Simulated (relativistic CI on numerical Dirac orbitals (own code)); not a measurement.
Computed by Dirac-Coulomb-Breit CI, KLI orbitals optimised for each configuration, model QED, unscaled Slater integrals (own radial code, finite nucleus).

Configuration list (outside the closed core 1s2): 2s²2p⁶, 2s²2p⁵3s, 2s²2p⁵3p, 2s²2p⁵3d, 2s2p⁶3s, 2s2p⁶3p, 2s2p⁶3d, 2s²2p⁵4s, 2s²2p⁵4p, 2s²2p⁵4d, 2s²2p⁵4f, 2s²2p⁴3s², 2s²2p⁴3s3p, 2s²2p⁵5s, 2s²2p⁴3s3d, 2s²2p⁵5p, 2s²2p⁴3p², 2s²2p⁵5d, 2s²2p⁵5f, 2s2p⁶4s, 2s²2p⁵5g, 2s2p⁶4p, 2s²2p⁴3p3d, 2s2p⁶4d, 2s2p⁶4f, 2s2p⁵3s², 2s²2p⁴3d², 2s2p⁵3s3p, 2s2p⁵3s3d, 2s2p⁵3p², 2s2p⁶5s, 2s2p⁵3p3d, 2s2p⁶5p, 2s2p⁶5d, 2s2p⁶5f, 2s2p⁶5g. Levels of other configurations are missing.

At this charge energies of transitions that change n are usually good to better than 1 %, and those within a shell (Δn = 0) to a few per cent.

Outline of the computed level scheme of Rn LXXVII. Lowest level of each configuration: 2s²2p⁶ ¹S0 at 0.0 eV; 2s²2p⁵3s ³P°2 at 11265.7 eV; 2s²2p⁵3p ³P1 at 11456.7 eV; 2s²2p⁵3d ³P°0 at 12430.9 eV; 2s2p⁶3s ³S1 at 14695.4 eV; 2s2p⁶3p ³P°1 at 14890.1 eV; 2s2p⁶3d ³D1 at 15873.9 eV; 2s²2p⁵4s ³P°2 at 16067.8 eV; 2s²2p⁵4p ³P1 at 16146.0 eV.

Some strong electric-dipole decays among the lowest 45 levels: 2s²2p⁵3d ¹P°1 → 2s²2p⁶ ¹S0 (5.3e+15 s⁻¹); 2s²2p⁵3d ³D°1 → 2s²2p⁶ ¹S0 (3.3e+15 s⁻¹); 2s2p⁶3p ³P°1 → 2s²2p⁶ ¹S0 (9.6e+14 s⁻¹); 2s2p⁶3p ¹P°1 → 2s²2p⁶ ¹S0 (7.8e+14 s⁻¹); 2s²2p⁵3s ¹P°1 → 2s²2p⁶ ¹S0 (3.3e+14 s⁻¹); 2s²2p⁵3d ³P°1 → 2s²2p⁶ ¹S0 (2.6e+14 s⁻¹); 2s²2p⁵4p ³P1 → 2s²2p⁵3s ³P°2 (1.2e+14 s⁻¹); 2s²2p⁵4s ¹P°1 → 2s²2p⁶ ¹S0 (1.1e+14 s⁻¹).

LS names give the leading component of a level, which can be under half, so a name can repeat, a term be missing and a line seem to break the LS rules.

The run behind this took 1.7 s (wall time) on one thread (processor not recorded).
